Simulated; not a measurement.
Results of a calculation; reference values are marked as such.
Species: neutral moscovium. Configuration: [Rn] 5f14 6d10 7s2 7p2.75 7d0.25 (fractional occupations, a model configuration). Code: a radial shooting solver on a logarithmic mesh with Libxc functionals. Model: scalar-relativistic Kohn-Sham, PBEsol, spin-polarised, spherical densities, finite nucleus; open shells are filled with parallel spins first (spin-orbit coupling, left out, can overturn this in heavy ions); Fermi nuclear charge, rms radius 6.1 fm (estimated from 0.836 A^(1/3) + 0.57 fm).

Normalised radial functions P(r) = r R(r), r in bohr:

r	6p down	6d down	7s up
0.001114	0.0086	0.0001	0.0695
0.001965	0.0199	0.0002	0.0813
0.00344	0.0444	0.0009	0.0808
0.006071	0.0945	0.0037	0.0520
0.01063	0.1766	0.0144	-0.0183
0.01876	0.2541	0.0511	-0.1034
0.03284	0.1663	0.1427	-0.0778
0.05795	-0.2121	0.2530	0.1196
0.1014	-0.2369	0.0932	0.0564
0.179	0.4525	-0.3325	-0.2091
0.3134	-0.3033	0.1260	0.2658
0.5531	-0.1761	0.3586	-0.2236
0.9683	1.1750	-0.7761	-0.0892
1.709	0.4469	-0.7601	0.8204
2.992	0.0237	-0.1777	0.4284
5.279	0.0001	-0.0093	0.0410
9.242	0.0000	-0.0001	0.0004
16.31	0.0000	0.0000	0.0000
28.55	0.0000	0.0000	0.0000
50.39	0.0000	0.0000	0.0000

6p down: eigenvalue -87.059 eV, 4 radial nodes at r = 0.0436, 0.123, 0.275, 0.585 bohr, <r> = 1.08 bohr, 90 % of the charge inside 1.53 bohr. 6d down: eigenvalue -22.737 eV, 3 radial nodes at r = 0.114, 0.289, 0.669 bohr, <r> = 1.46 bohr, 90 % of the charge inside 2.15 bohr. 7s up: eigenvalue -20.129 eV, 6 radial nodes at r = 0.00943, 0.0422, 0.111, 0.238, 0.480, 1.01 bohr, <r> = 2.06 bohr, 90 % of the charge inside 2.98 bohr.

Empty levels of this run are not shown, since the potential may be unsettled where no density lies.

Timing: the calculation behind this took 1.1 s (wall time) on one thread (processor not recorded).
